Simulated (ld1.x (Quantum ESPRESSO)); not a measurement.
Scattering properties, TM semilocal potential for americium (Am)

```json
{
 "Element": "americium (Am)",
 "Generator": "ld1.x (Quantum ESPRESSO) 7.5",
 "Type": "norm-conserving Troullier–Martins (semilocal form)",
 "Functional": "PBEsol",
 "Relativity": "scalar-relativistic",
 "Frozen core": "[Xe] 4f14 5d10 5f7",
 "Valence charge": "10",
 "Reference configuration": "6s2 6p6 6d0 7s2 7p0",
 "Partial waves": "6s (bound): rc 2.40 bohr; 6p (bound): rc 2.10 bohr; 6f channel at -0.15 Ry: rc 2.15 bohr; 6d (bound, empty): rc 2.70 bohr",
 "Local potential": "the d channel",
 "Core correction": "a·sin(br)/r model core inside 2.00 bohr"
}
```

Occupied shells without a wave of their own: 7s. They enter only through the test configuration that unscreens the potential, and ld1.x also counts them in the model core charge.

The phase is arctan(r·u′/u) with u = r·R(r), unwrapped; energies in Ry, scanned from -6 to 5 Ry. A pole is an energy at which the radial function vanishes at the test radius. The pseudo phase is shifted by a multiple of π to meet the all-electron one at the reference energy, and phase errors are pseudo minus all-electron; the curves can meet again beyond the range given. Levels narrower than the energy grid can be missing from the lists of poles.

For each channel, where are the poles, and over which energies does the pseudopotential scatter like the atom?

```csv
channel,radius (bohr),reference energy (Ry),"poles, all-electron","poles, pseudo",unbroken range about the reference energy with phases within 0.05 rad,phase error 1 Ry above the reference energy (rad)
s,2.94,-3.74,"-3.69, 2.64","-4.90, -0.31",not even at the reference energy,-0.144
p,2.94,-1.68,"-1.44, 4.59","-2.63, 2.83",not even at the reference energy,-0.280
d,2.94,-0.09,1.07,-0.13,not even at the reference energy,-0.225
f,2.94,-0.15,"-0.09, 4.23","-1.30, 3.67",not even at the reference energy,-1.118
```

The ghost test of this file was not conclusive. The potential misses its own reference levels by up to 16.5 eV, so it is not fit for use. ld1.x takes every shell without a wave as core, so the model core holds the 7s electrons as well and exchange and correlation see them twice. This cancels in the reference configuration, but the file is broken for other ones, and its errors say nothing about a proper core correction.

Phases in the d channel:

```
E (Ry)  all-electron  pseudo
 -6.00         1.429   1.413
 -5.48         1.422   1.403
 -4.96         1.414   1.391
 -4.44         1.404   1.376
 -3.92         1.392   1.356
 -3.40         1.377   1.328
 -2.88         1.358   1.285
 -2.36         1.331   1.208
 -1.84         1.291   1.015
 -1.32         1.221   0.039
 -0.80         1.061  -1.276
 -0.28         0.374  -1.533
  0.24        -1.149  -1.644
  0.76        -1.488  -1.731
  1.28        -1.612  -1.839
  1.80        -1.695  -2.053
  2.32        -1.782  -2.821
  2.84        -1.917  -4.087
  3.36        -2.244  -4.436
  3.88        -3.367  -4.562
  4.40        -4.222  -4.629
  4.92        -4.461  -4.674
```

The run behind this took 9.9 s (wall time) on one thread (processor not recorded).
